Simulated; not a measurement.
The numbers below are computed, except where a source is named.
Mt, configuration [Rn] 5f14 6d7 7s2 (a chosen configuration; the ground configuration is not known).

Level of theory: scalar-relativistic Kohn-Sham, B86b exchange with PBE correlation, spin-polarised, spherical densities, point nucleus; open shells are filled with parallel spins first (spin-orbit coupling, left out, can overturn this in heavy ions) (a radial shooting solver on a logarithmic mesh with Libxc functionals).

Energy parts (eV):
part                       energy
total                 -1189267.30
kinetic                1561207.20
electron-nucleus      -3159467.89
Hartree                 426727.33
exchange-correlation    -17733.94

Orbitals (lengths in bohr, moments of r in powers of bohr; <r^-3> diverges for s and p1/2):
orbital	occ.	eigenvalue (eV)	<r^-3>
1s up	1	-179652.8	-
1s down	1	-179652.9	-
2s up	1	-36088.95	-
2s down	1	-36088.87	-
2p up	3	-27449.09	102100
2p down	3	-27449.02	102100
3s up	1	-9587.589	-
3s down	1	-9587.560	-
3p up	3	-7277.707	26570
3p down	3	-7277.677	26570
3d up	5	-5830.578	2419
3d down	5	-5830.521	2419
4s up	1	-2690.438	-
4s down	1	-2690.370	-
4p up	3	-1944.175	7614
4p down	3	-1944.116	7614
4d up	5	-1393.025	651.2
4d down	5	-1392.953	651.2
4f up	7	-869.5343	152.5
4f down	7	-869.4655	152.5
5s up	1	-673.9934	-
5s down	1	-673.8260	-
5p up	3	-428.6892	2120
5p down	3	-428.5456	2120
5d up	5	-231.0651	158.0
5d down	5	-230.9277	158.0
5f up	7	-49.9465	25.20
5f down	7	-49.6376	25.32
6s up	1	-113.3298	-
6s down	1	-112.6712	-
6p up	3	-51.0591	383.8
6p down	3	-49.7715	390.6
6d up	5	-6.5372	13.87
6d down	2	-4.9567	13.55
7s up	1	-8.7261	-
7s down	1	-7.5176	-

The highest occupied level is 6d down at -4.957 eV. Summed over all electrons, <r^2> = 81.74 bohr^2, which gives a Langevin (diamagnetic) susceptibility term of -64.7 x 10^-6 cm^3/mol.

Cost: the run behind this took 0.45 s of wall time on one thread (processor not recorded).
